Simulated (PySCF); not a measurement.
Theory: delta-SCF UKS SCAN, pcX-2 on the ionised atom, pcseg-1 elsewhere, spin-free X2C (PySCF 2.14.0). Geometries: PBE0-D3(BJ)/def2-SVP; isolated species, one conformer each. Values against the vacuum level.

Task: Order these sites by rising C 1s binding energy.
A. C3 in `[Br:1][BH:2][CH:3]1[CH2:4][CH2:5][CH2:6]1`
B. C3 in `[CH2:1]=[C:2]([CH3:3])[Ge@@H:4]([CH3:5])[F:6]`
C. C6 in `[CH2:1]=[CH:2][CH2:3][C@H:4]1[CH2:5][CH2:6][SiH2:7][CH2:8]1`
D. C3 in `[CH3:1][CH2:2][c:3]1[cH:4][n:5]([CH2:6][CH3:7])[cH:8][p:9]1`

Result: D (289.47 eV), C (289.87 eV), A (290.22 eV), B (291.00 eV).

The highest is bonded to C and 3 H, the lowest to C (aromatic in the SMILES), C and P (aromatic in the SMILES); the range is 1.53 eV.

Cost: 4 timed runs behind this (inputs of 14 to 22 atoms) took 34 s to 7.2 min of wall time each, on one thread of various Arm Neoverse processors. The hosts were shared, so the times are rough.
